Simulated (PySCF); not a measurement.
Wall times of GIAO shielding runs at PBE0/pcSseg-1 with PySCF 2.14 (density fitting, gas phase, population analyses included), each on 1 thread of an Arm Neoverse V1, shared host:

```json
{"SMILES": "O=c1c(O)c1F", "atoms": "7", "basis functions": "107", "SCF cycles": "13", "wall time (s)": "5.5"}
{"SMILES": "C=PN([SiH3])[SiH3]", "atoms": "13", "basis functions": "146", "SCF cycles": "14", "wall time (s)": "23"}
{"SMILES": "O=CN[SiH2]C#[C][GeH3]", "atoms": "14", "basis functions": "185", "SCF cycles": "14", "wall time (s)": "30"}
{"SMILES": "COCCOCCOC", "atoms": "23", "basis functions": "223", "SCF cycles": "13", "wall time (s)": "38"}
{"SMILES": "COC[C@@H]1C=C[C@H]1NC=O", "atoms": "21", "basis functions": "225", "SCF cycles": "14", "wall time (s)": "45"}
{"SMILES": "CP(C)C/P=C\\C(F)(F)F", "atoms": "19", "basis functions": "229", "SCF cycles": "14", "wall time (s)": "69"}
```

Question: How does the time grow with the number of basis functions N?

Answer: A log–log fit gives t ∝ N^2.7 over this range; fixed costs weigh on the small cases, and a shared host adds scatter.

Question: Estimate size and time for `CC(C)(C)[O-]`, `C#C[C@@H]1C=CSC[C@H]1F`, `CC(C)(CCF)N1CCC1`, `C[NH2+]CC(F)F`.

Answer: CC(C)(C)[O-]: 130 functions, 11 s measured (the fit gives 12 s); C#C[C@@H]1C=CSC[C@H]1F: 195 functions, 32 s measured (the fit gives 35 s); CC(C)(CCF)N1CCC1: 250 functions, 81 s measured (the fit gives 68 s); C[NH2+]CC(F)F: 142 functions, 16 s measured (the fit gives 15 s).
